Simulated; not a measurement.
Relative stability

Two relaxed structures of C2H2SSi, closed shell (PBE0-D4/def2-TZVP; forces vanish, vibrations not checked).

A:

C1  (-0.510, 0.988, -0.195)
Si2  (-0.750, -0.228, 1.073)
C3  (0.566, -1.279, 0.363)
S4  (1.614, -2.320, -0.039)
H5  (0.203, 0.952, -1.010)
H6  (-1.124, 1.886, -0.192)
(Å)

B:

```csv
atom,x (Å),y (Å),z (Å)
C1,1.2100,-0.9321,-0.6698
Si2,-1.2784,-0.5053,1.0319
C3,0.2230,-0.6632,-0.0198
S4,-1.6153,1.5889,0.7569
H5,2.0793,-1.1576,-1.2450
H6,-0.5903,1.8839,-0.0613
```

Computed with an electronic-structure code (basis: def2-TZVPP); correlated methods freeze the cores. B3LYP uses VWN-RPA correlation.

Problem. Which structure is lower at CCSD(T), and by how much? (To be estimated.)

Solution. By the calculation: B, by 1.417 eV (electronic energy, against the other). By their contacts, A is C₂H₂SSi (C=[Si]=C=S) and B is C₂H₂SSi ([CH][C][Si][SH]).

All methods give the same order:

| method | E(B) − E(A) (eV) |
| --- | --- |
| PBE-D4 | -1.071 |
| r2SCAN-D4 | -1.156 |
| PBE0-D4 | -1.410 |
| B3LYP-D4 | -1.373 |
| wB97M-V | -1.717 |
| HF | -2.296 |
| MP2 | -1.383 |
| CCSD | -1.724 |
| CCSD(T) | -1.417 |

T1 diagnostic: at most 0.025. The restricted Hartree–Fock reference is unstable towards an unrestricted one at one or more of these structures.

Labels in which every atom is bracketed show which atoms are joined, not bond orders.

For scale, one of the runs: CCSD(T)/def2-TZVPP, 174 basis functions, launched by `dft run in.yaml --threads 2 --pin off --events-out ev --progress --plain --max-ram 4352MiB`. Time: 35 s of wall clock on 2 CPU threads of an Arm Neoverse V1; the host was shared. Peak host memory: 1.4 GiB.
